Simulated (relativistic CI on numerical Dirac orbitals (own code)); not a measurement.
Ions with 33 electrons, Ta40+ to Pa58+

Method of calculation: Dirac-Coulomb-Breit CI, orbitals from a KLI potential per configuration, model QED, unscaled Slater integrals (own radial code, finite nucleus).

CI space (outside the closed core [Ar] 3d10): 4s2 4p3, 4s 4p4, 4p5, 4s2 4p2 4d, 4s 4p3 4d, 4s2 4p2 4f, 4s2 4p 4d2, 4s2 4d3, 4s 4p 4d3, 4s2 4d2 4f. Double excitations out of closed p, d and f shells are left out; levels of such configurations are missing from the list, as are those of other unlisted configurations, and high levels can miss mixing partners.

Energies above each ion's lowest level, in eV. Levels are followed by their leading LS label, which can pass from one level to another where the coupling changes.

```tsv
Ion	4s2 4p3 2P°_3/2	4s2 4p3 4S°_3/2	4s2 4p3 2D°_5/2	4s2 4p3 2P°_1/2	4s2 4p2 4d 2D_3/2	4s 4p4 4P_5/2	4s 4p4 2S_1/2
Ta40+	0	82.103	87.623	94.598	152.92	172.15	195.75
W41+	0	88.71	94.338	101.46	156.54	178.93	205.31
Re42+	0	95.726	101.46	108.72	160.16	202.61	215.29
Os43+	0	103.17	109.01	116.41	163.78	211.79	225.72
Ir44+	0	111.06	117	124.55	167.4	221.69	236.63
Pt45+	0	119.42	125.47	133.16	171.02	232.25	248.03
Au46+	0	128.27	134.42	142.26	174.64	243.46	259.95
Hg47+	0	137.63	143.89	151.87	178.26	255.28	272.4
Tl48+	0	147.54	153.89	162.02	181.89	267.74	285.43
Pb49+	0	158	164.46	172.73	185.53	280.83	299.04
Bi50+	0	169.07	175.62	184.04	189.17	294.57	313.28
At52+	0	193.08	199.83	208.54	196.48	324.11	343.73
Rn53+	0	206.09	212.93	221.8	200.15	339.91	359.97
Fr54+	0	219.81	226.75	235.77	203.82	356.52	376.99
Ra55+	0	234.28	241.32	250.48	207.51	373.9	394.78
Ac56+	0	249.54	256.67	265.98	211.21	392.14	413.42
Th57+	0	265.62	272.83	282.3	214.92	411.17	432.83
Pa58+	0	282.56	289.87	299.48	218.64	431.2	453.24
```

The lowest level keeps the configuration 4s2 4p3 and J = 3/2 throughout.

Between Z = 88 and 91 the energy of 4s2 4p3 4S°_3/2 follows a local power law Z^5.6. For orientation: electrostatic splittings inside a shell grow about linearly with the screened charge, excitations that change n as its square, and fine structure as its fourth power; written in Z itself the exponents are larger, since the screened charge grows faster in proportion.

Time and hardware: 18 timed runs behind this needed 0.3 to 0.33 s of wall time each (median 0.31 s), on one thread of AMD EPYC 9R45 (Zen 5). The hosts were shared with other jobs, which can slow a run.
